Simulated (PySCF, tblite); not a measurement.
Isomers of C6H9FS. Method: GFN2-xTB as coded in tblite; computed harmonic values from a numerical Hessian at the method's own geometry, unscaled. Against measured fundamentals such values can be off by several per cent, at times by over 20. One conformer each.

Electronic energies: PBE0/pcSseg-1 single points on the GFN2-xTB geometries (PySCF, gas phase).

| SMILES | electronic energy, lowest = 0 (kcal/mol) |
| --- | --- |
| C#CC[C@H](F)CSC | 43.9 |
| FC[C@H]1CCC(=S)C1 | 0.0 |
| CC[C@H]1C=C(F)SC1 | 7.4 |

Problem. How do GFN2-xTB zero-point energies change the relative energies?

Solution. 
```csv
SMILES,ZPE (kcal/mol),of it from modes above 1550 cm⁻¹,electronic (kcal/mol),"with ZPE, lowest = 0 (kcal/mol)",lowest mode (cm⁻¹),rings
FC[C@H]1CCC(=S)C1,85.9,38.2,0.0,0.0,60,1
CC[C@H]1C=C(F)SC1,85.3,41.2,7.4,6.7,60,1
C#CC[C@H](F)CSC,82.2,42.4,43.9,40.2,33,0
```

The zero-point energies span 3.7 kcal/mol, from `C#CC[C@H](F)CSC` to `FC[C@H]1CCC(=S)C1`. The order is unchanged.

Problem. And how do the electronic energies of GFN2-xTB itself compare?

Solution. `FC[C@H]1CCC(=S)C1` 0.0; `CC[C@H]1C=C(F)SC1` 8.7; `C#CC[C@H](F)CSC` 47.1 kcal/mol, lowest = 0. Against the energies above, taken from the same isomer `FC[C@H]1CCC(=S)C1`, the largest difference is 3.2 kcal/mol.

Problem. What do entropy and thermal enthalpy add at 298.15 K and 1 bar (rigid rotor, harmonic oscillator, one conformer each)?

Solution. 
```tsv
SMILES	point group	symmetry number	S (cal/(mol K))	H − H(0) (kcal/mol)	ZPE + H − H(0) − TS (kcal/mol)
FC[C@H]1CCC(=S)C1	C1	1	89.6	5.62	64.8
CC[C@H]1C=C(F)SC1	C1	1	91.0	5.91	64.1
C#CC[C@H](F)CSC	C1	1	101.1	7.02	59.1
```

Wall times with 17 atoms in the input, where recorded: PBE0/pcSseg-1 NMR shielding in PySCF (3 runs), 27 to 36 s each. They ran on one thread of Arm Neoverse V1 or Arm Neoverse V2 (where recorded). The times give a sense of scale. Some hosts were shared, so the times are rough.
